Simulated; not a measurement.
Reaction (substitution at a C–O bond): `CO[SiH2]CO` + `N=C[SeH]` → `C[Se]C=N` + `OC[SiH2]O`

Gas-phase electronic energies from the program, PBE0-D4/def2-TZVP geometries. CBS: MP2 limit from def2 TZ/QZ plus the TZ coupled-cluster correction, frozen cores. DFT in def2-TZVPP. B3LYP here is the variant with VWN-RPA as its local correlation; programs differ in this. For Se outer-core shells are correlated without core-valence functions, which leaves a few kJ/mol of doubt a bond. Scalar relativity is left out up to krypton. One conformer a species, not always the lowest.

`CO[SiH2]CO`:

Z-matrix (Å, degrees):
```
C
O 1 1.410
H 1 1.097 2 111.8
H 1 1.091 2 108.3 3 -119.3
H 1 1.096 2 111.4 3 121.4
Si 2 1.651 1 122.6 3 -65.8
C 6 1.882 2 108.0 1 74.6
H 6 1.481 2 105.5 1 -166.4
H 6 1.493 2 110.5 1 -46.1
O 7 1.422 6 111.2 2 51.1
H 7 1.101 6 110.9 2 -73.2
H 7 1.095 6 110.1 2 169.6
H 10 0.962 7 108.4 6 -41.4
```

`N=C[SeH]`:

Cartesian coordinates in Å:
```
N -0.572 0.595 -1.162
C -0.074 -0.038 -0.197
Se 0.421 0.895 1.385
H -0.789 -0.025 -1.940
H 0.117 -1.115 -0.158
H 0.898 -0.312 2.071
```

`C[Se]C=N`:

```xyz
9

C    -0.556   -0.241    1.528
Se    0.615    1.013    0.617
C     0.465    0.254   -1.114
N     1.081    0.747   -2.094
H    -0.592    0.075    2.569
H    -0.152   -1.250    1.476
H    -1.559   -0.201    1.109
H    -0.195   -0.622   -1.143
H     0.894    0.226   -2.948
```

`OC[SiH2]O`:

Cartesian coordinates in Å:
```
O -0.842 -0.070 -1.661
C 0.199 0.573 -0.935
Si 0.005 0.252 0.908
O -0.259 -1.373 1.100
H -0.942 -0.960 -1.311
H 0.126 1.644 -1.150
H 1.191 0.253 -1.290
H 1.220 0.685 1.657
H -1.203 0.930 1.436
H 0.504 -1.934 1.247
```

**Question.** Is it downhill or uphill in electronic energy at CCSD(T)/CBS, and by how much? (Estimate.)

**Answer.** The calculation gave: Downhill: ΔE = -58.0 kJ/mol.

**Question.** What do these levels give: BHLYP-D4, ωB97X-V, ωB97M-V, B3LYP, HF/def2-SVP, CCSD/def2-TZVPP? (An estimate is asked.)

**Answer.** Computed: BHLYP-D4 -48.3, ωB97X-V -50.2, ωB97M-V -53.2, B3LYP -50.5, HF/def2-SVP -28.0, CCSD/def2-TZVPP -53.5 kJ/mol.

Largest T1 diagnostic among the species: 0.012.

In def2-TZVPP, CCSD(T) changes the Hartree–Fock value by −12.4 kJ/mol (the triples alone add −1.8 kJ/mol) and MP2 changes it by −20.5 kJ/mol. Leaving LDA and LC-ωPBE aside and taking each functional with its dispersion term where it has one, the values, not all of them listed here, spread over 10.9 kJ/mol, from PBE-QIDH to CAM-B3LYP-D4. LDA lies +3.9 kJ/mol from PBE without D4.

Wall times of runs on species here (6 to 13 atoms): LC-wPBE/def2-TZVPP single point (4 runs), 1.4 to 3.6 s each; BHLYP-D4/def2-TZVPP single point (4 runs), 1.6 to 4.2 s each; B3LYP-D4/def2-TZVPP single point (4 runs), 1.9 to 6 s each; B97M-V/def2-TZVPP single point (4 runs), 4.6 to 12 s each; PBE0-D4/def2-TZVP relaxation (4 runs), 13 to 42 s each; PBE0-D4/def2-TZVP vibrational analysis (4 runs), 45 s to 2.7 min each. They ran on 2 to 4 threads of Arm Neoverse V1 or Arm Neoverse V2. The hosts were shared, so the times are rough. The program was a development build.
